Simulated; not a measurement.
Results of a calculation; reference values are marked as such.
Task: All-electron atom: the bohrium ion Bh11+ in [Rn] 5f10. Level of theory: non-relativistic Kohn-Sham, LDA (Slater exchange, Perdew-Wang correlation), spin-unpolarised, spherical densities, point nucleus; relativity is left out, which matters for an element this heavy (a radial shooting solver on a logarithmic mesh with Libxc functionals). Some entries of the table are withheld. Estimate them.

orbital,occ.,eigenvalue (eV),r(max) (bohr),<r^2> (bohr^2)
1s,2,-137600.5,0.009383,0.0002664
2s,2,-24779.28,0.05056,0.004044
2p,6,-24105.44,0.03904,0.002956
3s,2,-6714.855,0.1354,0.02381
3p,6,-6372.984,0.1264,0.02155
3d,10,-5731.944,0.09785,0.01607
4s,2,-1980.800,0.2896,0.1015
4p,6,-1814.388,0.2850,0.1003
4d,10,-1501.331,0.2709,0.09589
4f,14,-1061.184,0.2230,0.08285
5s,2,-604.2192,(1),0.3884
5p,6,-532.6720,0.5798,0.4099
5d,10,-403.0481,0.6011,0.4639
5f,10,-238.7892,0.6473,0.6169
6s,2,-223.5037,1.122,1.506
6p,6,-197.4974,1.179,1.686
6d,0,-153.3489,1.323,2.170
7s,0,-114.6179,(2),4.700

Result: 
(1) 5s r(max) (bohr): 0.5700
(2) 7s r(max) (bohr): 2.070

The run behind this needed 0.19 s (wall time) on one thread (processor not recorded).
